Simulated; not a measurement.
Born–Oppenheimer molecular dynamics of ClF2HSi (5 atoms, charge 0, multiplicity 1). It starts from a relaxed structure.

Level of theory: RKS PBE0-D4/cc-pVDZ.

```
ensemble                      : NVE (velocity Verlet)
time step                     : 1 fs
steps asked                   : 250
starting velocities drawn for : 2000 K
seed                          : 834500
```

First frame:

```xyz
5
Properties=species:S:1:pos:R:3
Si -0.014 -0.025 0.029
Cl 0.011 0.018 2.071
F 1.520 0.010 -0.509
F -0.751 1.321 -0.510
H -0.703 -1.218 -0.496
```

(1) What does the run give?

(2) What happens to the structure?

(3) How do temperature and energy run in time?

## Answers

(1) All steps were run.

```json
{
 "steps done": "250",
 "time covered": "250 fs",
 "mean temperature over the second half": "970 K",
 "spread of the potential energy over the second half": "31.2 meV per atom",
 "mean potential energy of the second half above the start": "80.4 meV per atom"
}
```

The conserved energy stayed within 0.98 meV per atom of its start (net change 0.67 meV per atom), so the integration is sound. Over the second half the temperature averaged 0.48 of the 2000 K drawn at the start: a run that starts near a minimum puts about half its kinetic energy into the potential. A run of 0.25 ps of so small a system gives no equilibrium averages.

(2) The same pairs are bonded in the first frame and the last. Pairs count as bonded within 1.25 times the sum of covalent radii (0.12 Å more for H–H). The details hang on the random start.

(3) 
```json
{"time (fs)": "0.0", "T (K)": "2000", "potential energy less start (eV)": "0.000", "conserved less start (meV/atom)": "0.00"}
{"time (fs)": "12.0", "T (K)": "1044", "potential energy less start (eV)": "0.375", "conserved less start (meV/atom)": "0.80"}
{"time (fs)": "24.0", "T (K)": "629", "potential energy less start (eV)": "0.533", "conserved less start (meV/atom)": "0.35"}
{"time (fs)": "36.0", "T (K)": "484", "potential energy less start (eV)": "0.589", "conserved less start (meV/atom)": "0.28"}
{"time (fs)": "48.0", "T (K)": "728", "potential energy less start (eV)": "0.497", "conserved less start (meV/atom)": "0.79"}
{"time (fs)": "60.0", "T (K)": "1627", "potential energy less start (eV)": "0.147", "conserved less start (meV/atom)": "0.53"}
{"time (fs)": "72.0", "T (K)": "1537", "potential energy less start (eV)": "0.180", "conserved less start (meV/atom)": "0.07"}
{"time (fs)": "84.0", "T (K)": "803", "potential energy less start (eV)": "0.468", "conserved less start (meV/atom)": "0.76"}
{"time (fs)": "96.0", "T (K)": "461", "potential energy less start (eV)": "0.599", "conserved less start (meV/atom)": "0.46"}
{"time (fs)": "108.0", "T (K)": "740", "potential energy less start (eV)": "0.490", "conserved less start (meV/atom)": "0.22"}
{"time (fs)": "120.0", "T (K)": "1337", "potential energy less start (eV)": "0.261", "conserved less start (meV/atom)": "0.69"}
{"time (fs)": "132.0", "T (K)": "1208", "potential energy less start (eV)": "0.310", "conserved less start (meV/atom)": "0.67"}
{"time (fs)": "144.0", "T (K)": "1343", "potential energy less start (eV)": "0.255", "conserved less start (meV/atom)": "0.02"}
{"time (fs)": "156.0", "T (K)": "612", "potential energy less start (eV)": "0.542", "conserved less start (meV/atom)": "0.77"}
{"time (fs)": "168.0", "T (K)": "417", "potential energy less start (eV)": "0.616", "conserved less start (meV/atom)": "0.47"}
{"time (fs)": "180.0", "T (K)": "1226", "potential energy less start (eV)": "0.301", "conserved less start (meV/atom)": "0.21"}
{"time (fs)": "192.0", "T (K)": "1612", "potential energy less start (eV)": "0.154", "conserved less start (meV/atom)": "0.63"}
{"time (fs)": "204.0", "T (K)": "1080", "potential energy less start (eV)": "0.360", "conserved less start (meV/atom)": "0.62"}
{"time (fs)": "216.0", "T (K)": "902", "potential energy less start (eV)": "0.426", "conserved less start (meV/atom)": "0.12"}
{"time (fs)": "228.0", "T (K)": "366", "potential energy less start (eV)": "0.637", "conserved less start (meV/atom)": "0.73"}
{"time (fs)": "240.0", "T (K)": "747", "potential energy less start (eV)": "0.488", "conserved less start (meV/atom)": "0.44"}
```

Time of the run: 10 min on 1 thread of Arm Neoverse V1, with other jobs on the host, peak memory 0.13 GiB.
